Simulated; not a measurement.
Correlation energies from several functionals, in hartree. Species: H 1s1; Yb37+ [Ar] 3d10 4s2 4p3; Ge4+ [Ar] 3d10. Calculated with a radial shooting solver on a logarithmic mesh with Libxc functionals: non-relativistic Kohn-Sham, r2SCAN, spin-polarised, spherical densities, point nucleus; meta-GGA in the generalised Kohn-Sham scheme. Every spin shell is full or empty, so the densities are truly spherical. Functionals are evaluated on that one density, not self-consistently.

functional	H	Yb37+	Ge4+
PW92	-0.022090	-3.9764	-2.6730
VWN5	-0.022049	-3.9907	-2.6858
Wigner	0	-1.7611	-1.5134
PBE	-0.0058248	-1.8630	-1.4111
P86	-0.0024891	-2.3207	-1.5989
PW91	-0.0064440	-2.1110	-1.5351
AM05	-0.019313	-3.6984	-2.4694
TPSS	0	-1.8668	-1.4141
revTPSS	0	-1.8809	-1.4323
B95	0	-2.6326	-1.7081
Tao-Mo	0	-1.7991	-1.3486

Run times: 3 timed runs behind this took 0.09 to 0.26 s of wall time each, on one thread (processor not recorded).
